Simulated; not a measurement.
Reaction (hydrogenolysis of the Si–O bond): `O[Si]1([SeH])CO1` + H₂ → `[SeH][SiH]1CO1` + H₂O

Gas-phase electronic energies from the program, PBE0-D4/def2-TZVP geometries. CCSD(T)/CBS adds triple-zeta CCSD(T) − MP2 to the extrapolated MP2 energy (def2 sets, frozen cores). This one scheme is used for every species. DFT in def2-TZVPP. For Se outer-core shells are correlated without core-valence functions, which leaves a few kJ/mol of doubt a bond. Scalar relativity is left out up to krypton. One conformer a species, not always the lowest.

`O[Si]1([SeH])CO1`:

```xyz
9

O     1.928   -0.629   -0.171
Si    0.324   -0.358   -0.148
Se   -0.562   -2.407   -0.325
C    -0.490    1.103    0.508
O    -0.297    0.911   -0.978
H     2.504    0.132   -0.266
H    -1.918   -1.844   -0.282
H     0.054    1.970    0.879
H    -1.543    1.121    0.784
```

H₂:

Z-matrix (Å, degrees):
```
H
H 1 0.746
```

`[SeH][SiH]1CO1`:

Z-matrix (Å, degrees):
```
Si
C 1 1.801
O 1 1.652 2 50.8
Se 1 2.249 2 125.5 3 102.3
H 1 1.477 2 123.7 3 -100.5
H 2 1.088 1 121.6 3 -99.2
H 2 1.088 1 123.0 3 98.8
H 4 1.469 1 92.2 2 -16.8
```

H₂O:

```xyz
3

O    -0.201    0.010   -0.333
H    -0.185   -0.694    0.319
H     0.387    0.684    0.014
```

```csv
level,ΔE (kJ/mol)
PBE,75.8
r2SCAN,90.5
PBE0,76.8
HF/def2-TZVPP,81.8
```

(1) What does CCSD(T)/CBS give? (An estimate is asked.)

Largest T1 diagnostic among the species: 0.012.

Results:

(1) The program gave: +85.1 kJ/mol. The listed levels differ from it by -9.3, 5.4, -8.3, -3.3 kJ/mol.

In def2-TZVPP, CCSD(T) changes the Hartree–Fock value by +4.6 kJ/mol (the triples alone add +2.1 kJ/mol) and MP2 changes it by +10.9 kJ/mol. From BLYP to BHLYP (50 % exact exchange), in def2-TZVPP and without D4, ΔE moves by +4.6 kJ/mol. At CCSD(T), def2-SVP lies −13.7 kJ/mol from the extrapolated value and def2-TZVPP +1.3 kJ/mol.

CCSD(T)/CBS has its own doubt, a few kJ/mol and more with outer-core shells, so smaller differences from it don't rank the levels.

Wall times of runs on species here (2 to 9 atoms): PBE0-D4/def2-TZVPP single point (4 runs), 0.05 to 2.1 s each; CCSD(T)/def2-SVP single point (4 runs), 0.1 to 3.8 s each; PBE0-D4/def2-TZVP relaxation (4 runs), 0.15 to 23 s each; CCSD(T)/def2-TZVPP single point (4 runs), 0.1 to 71 s each; PBE0-D4/def2-TZVP vibrational analysis (4 runs), 0.15 to 79 s each. They ran on 2 to 4 threads of Arm Neoverse V2 or Intel Xeon 6975P-C (where recorded). Some hosts were shared, and the program was a development build.
